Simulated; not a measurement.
Reaction (ligand exchange at a B–C bond): `CC(F)BF` + `O[SiH2]S` → `O[SiH2]SBF` + `CCF`

Isolated molecules relaxed with PBE0-D4/def2-TZVP; ΔE leaves out vibrations. CCSD(T)/CBS adds triple-zeta CCSD(T) − MP2 to the extrapolated MP2 energy (def2 sets, frozen cores). DFT in def2-TZVPP. B3LYP here is the variant with VWN-RPA as its local correlation; programs differ in this. One conformer a species, not always the lowest.

Question: Is it downhill or uphill in electronic energy at CCSD(T)/CBS, and by how much? (Best estimate.)

Answer: The calculation gave: Downhill: ΔE = -19.7 kcal/mol.

Question: What do these levels give: B3LYP-D4, B2PLYP, PBE, MP2/def2-TZVPP, SCS-MP2/def2-QZVPP, MP2/CBS(def2)? (An estimate is asked.)

Answer: the program gave: B3LYP-D4 -19.6, B2PLYP -19.8, PBE -20.3, MP2/def2-TZVPP -21.0, SCS-MP2/def2-QZVPP -20.2, MP2/CBS(def2) -21.0 kcal/mol.

Largest T1 diagnostic among the species: 0.013.

In def2-TZVPP, CCSD(T) changes the Hartree–Fock value by −1.3 kcal/mol (the triples alone add −0.6 kcal/mol) and MP2 changes it by −2.7 kcal/mol.

Wall-clock times of runs on species here: PBE0-D4/def2-TZVP vibrational analysis (2 runs), 30 s to 1.9 min each. They ran on 2 threads of AMD EPYC 7571 (where recorded). Some shared hosts; development build.
